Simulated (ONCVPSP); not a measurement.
# uranium (U): what ONCVPSP 4.0.1 does with a changed input

Command:

```bash
oncvpsp.x < U.dat > U.out
```

Input:

```
# ATOM AND REFERENCE CONFIGURATION
# atsym  z   nc   nv     iexc    psfile
  U 92.00   13    5        4      upf
#
#   n    l    f
    1    0    2.00
    2    0    2.00
    2    1    6.00
    3    0    2.00
    3    1    6.00
    3    2   10.00
    4    0    2.00
    4    1    6.00
    4    2   10.00
    4    3   14.00
    5    0    2.00
    5    1    6.00
    5    2   10.00
    5    3    3.00
    6    0    2.00
    6    1    6.00
    6    2    1.00
    7    0    0.50
#
# PSEUDOPOTENTIAL AND OPTIMIZATION
# lmax
    3
#
#   l,   rc,      ep,       ncon, nbas, qcut
    0    2.00    0.00    3    5    4.70
    1    1.75    0.00    4    7    5.30
    2    4.00    0.00    3    7    3.80
    3    1.70    0.00    5   10    8.90
#
# LOCAL POTENTIAL
# lloc, lpopt,  rc(5),   dvloc0
    4    5    1.10    0.00
#
# VANDERBILT-KLEINMAN-BYLANDER PROJECTORs
# l, nproj, debl
    0    2    0.50
    1    2    2.90
    2    1    2.70
    3    2    0.80
#
# MODEL CORE CHARGE
# icmod, fcfact, rcfact
    0    0.00    0.00
#
# LOG DERIVATIVE ANALYSIS
# epsh1, epsh2, depsh
   -4.00    5.00    0.02
#
# OUTPUT GRID
# rlmax, drl
    6.00    0.01
#
# TEST CONFIGURATIONS
# ncnf
    4
# nvcnf
#   n    l    f
    5
    5    3    3.00
    6    0    2.00
    6    1    6.00
    6    2    1.00
    7    0    2.00
#
    5
    5    3    3.00
    6    0    2.00
    6    1    6.00
    6    2    1.00
    7    0    1.00
#
    5
    5    3    3.00
    6    0    2.00
    6    1    6.00
    6    2    1.00
    7    0    0.00
#
    5
    5    3    3.00
    6    0    1.00
    6    1    6.00
    6    2    1.00
    7    0    2.00
#
```

This is an input that runs to its end, with one change: nbas of l = 0 set to 5. The unchanged file is no sound one. Note: ghosts flagged at negative energy: s at -273.9 eV, p at -66.1 eV, d at -41.5 eV; GHOST(+) flagged for f at 107.6 eV. A true bound ghost makes a file unfit for plane-wave use.

Question: How does the run end?

Answer: The program refuses the input: "test_data: must have ncon+3 <= nbas <= ncon+5, l= 0".

```
ONCVPSP  (Optimized Norm-Conservinng Vanderbilt PSeudopotential)
scalar-relativistic version 4.0.1

test_data: must have ncon+3 <= nbas <= ncon+5, l=   0
 for nproj=2
ERROR: test_data found   1 ERROR; stopping
```
